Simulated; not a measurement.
Reactions of C$_{2}$HF$_{3}$O$_{2}$ (`O=COC(F)(F)F`).

Gas-phase electronic energies from the program, PBE0-D4/def2-TZVP geometries. CCSD(T)/CBS adds triple-zeta CCSD(T) − MP2 to the extrapolated MP2 energy (def2 sets, frozen cores). This one scheme is used for every species. DFT in def2-TZVPP. One conformer a species, not always the lowest.

```
                                                   reaction  CCSD/CBS(def2) (kJ/mol)  PBE-D4 (kJ/mol)  B2PLYP (kJ/mol)
      `O=COC(F)(F)F` + `CB(C)O` → `CB(C)OC=O` + `OC(F)(F)F`                       -8               -5               -6
            `O=COC(F)(F)F` + CH₃NH₂ → `CNC(F)(F)F` + `O=CO`                      -55              -58              -56
`O=COC(F)(F)F` + `FC(F)(F)S` → `FC(F)(F)SC(F)(F)F` + `O=CO`                       14               -4               11
            `O=COC(F)(F)F` + `OCF` → `O=COCF` + `OC(F)(F)F`                      -30              -29              -31
```

Give the CCSD(T)/CBS values in the same order. (Best estimate.)

The calculation gave: -7, -55, 11, -30 kJ/mol.

Largest T1 diagnostic: 0.016, for `O=CO`.

Wall-clock times of runs on species here: PBE0-D4/def2-TZVP vibrational analysis (10 runs), 24 s to 3.7 min each. They ran on 2 to 4 threads of various AMD EPYC, Arm Neoverse and Intel Xeon processors (where recorded), plus one NVIDIA H100 GPU for one of the runs. Some shared hosts and GPUs; development build.
